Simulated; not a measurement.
Reactions of `B[SiH2]B[SiH](F)F`.

Program: an electronic-structure code. Geometries: PBE0-D4/def2-TZVP. ΔE: electronic, gas phase. CCSD(T)/CBS adds triple-zeta CCSD(T) − MP2 to the extrapolated MP2 energy (def2 sets, frozen cores). This one scheme is used for every species, atoms too. For atomizations the MP2-based limit and the directly extrapolated one differ by several kJ/mol either way, and by 10 to 25 for some Ge, Se and Sn compounds, so smaller differences from it don't rank the levels. DFT in def2-TZVPP. Open shells (•) are unrestricted, without spin–orbit coupling. Spin–orbit coupling would lower the free atoms: a little for B, F, Si. def2 core potentials past Kr. For Ge, In, Se outer-core shells are correlated without core-valence functions, so the limit isn't a true one: a few kJ/mol of doubt a bond, and 10 to 20 or more in all where bonds break to atoms. Scalar relativity is left out up to krypton. Each species was taken in one conformer, which may not be the lowest.

| reaction | r2SCAN-D4 (kcal/mol) |
| --- | --- |
| `B[SiH2]B[SiH](F)F` + `B[SiH2]C` → `B[SiH2]B[SiH2]C` + `B[SiH](F)F` | 0.1 |
| `B[SiH2]B[SiH](F)F` + `[SH][GeH3]` → `F[SiH](F)[S][GeH3]` + `B[SiH2]B` | -21.5 |
| `B[SiH2]B[SiH](F)F` + `C=C` → `C=C[SiH](F)F` + `B[SiH2]B` | -6.0 |
| `B[SiH2]B[SiH](F)F` + `[NH2][GeH3]` → `F[SiH](F)[NH][GeH3]` + `B[SiH2]B` | -24.6 |
| `B[SiH2]B[SiH](F)F` + `[CH3][InH2]` → `B[SiH2][CH2][InH2]` + `B[SiH](F)F` | 0.3 |
| `B[SiH2]B[SiH](F)F` + H₂O → `B[SiH2]BO` + `F[SiH2]F` | -37.9 |
| `B[SiH2]B[SiH](F)F` → 2 B• + 2 F• + 6 H• + 2 Si• | 987.7 |
| `B[SiH2]B[SiH](F)F` + H₂Se → `F[SiH](F)[SeH]` + `B[SiH2]B` | -18.3 |
| `B[SiH2]B[SiH](F)F` + `N[SiH](Cl)Cl` → `F[SiH](F)N[SiH](Cl)Cl` + `B[SiH2]B` | -22.3 |
| `B[SiH2]B[SiH](F)F` → `F[Si]F` + `B[SiH2]B` | 34.3 |

Give the CCSD(T)/CBS values in the same order. (An estimate is asked.)

Computed: -0.4, -21.6, -6.5, -25.9, -3.5, -36.8, 980.2, -18.8, -23.5, 30.2 kcal/mol.

Largest T1 diagnostic: 0.016, for `B[SiH2]BO`.

Wall times of runs on species here (3 to 15 atoms): PBE0-D4/def2-TZVPP single point (21 runs), 0.2 to 4.4 s each on 2 to 4 threads, plus one NVIDIA H100 GPU for one of the runs; PBE0-D4/def2-TZVP vibrational analysis (16 runs), 0.8 s to 3.5 min each on 2 to 4 threads. They ran on various AMD EPYC, Arm Neoverse and Intel Xeon processors (where recorded). Some hosts and some GPUs were shared, so the times are rough. The program was a development build.
